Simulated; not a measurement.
All-electron atom: U22+ in [Xe] 4f14 5d2. Method: scalar-relativistic Kohn-Sham, PBE, spin-polarised, spherical densities, finite nucleus; open shells are filled with parallel spins first (spin-orbit coupling, left out, can overturn this in heavy ions); Fermi nuclear charge, rms radius 5.8571 fm; computed with a radial shooting solver on a logarithmic mesh with Libxc functionals.

Normalised radial functions P(r) = r R(r), r in bohr:

```
   r/bohr * 4f down, o 5p up (the largest magnitude, 1.74, reaches the edge; | marks zero, & curves that meet)
 0.002081                             &
 0.003079                             *o
 0.004593                             *o
 0.006853                             * o
  0.01022                             *  o
  0.01525                             *    o
  0.02275                             *     o
  0.03394                             *      o
  0.05063                             |* o
  0.07554                        o    |   *
   0.1127                    o        |         *
   0.1681                             o                   *
   0.2508                             |            o             *
   0.3741                             |   o                    *
   0.5582          o                  |            *
   0.8327          o                  |   *
    1.242                        o    *
    1.853                             &
```

4f down: eigenvalue -862.64 eV, 0 radial nodes, <r> = 0.348 bohr, 90 % of the charge inside 0.537 bohr. 5p up: eigenvalue -660.65 eV, 3 radial nodes at r = 0.0596, 0.170, 0.401 bohr, <r> = 0.701 bohr, 90 % of the charge inside 0.983 bohr.

Time and hardware: the run behind this took 0.28 s of wall time on one thread (processor not recorded).
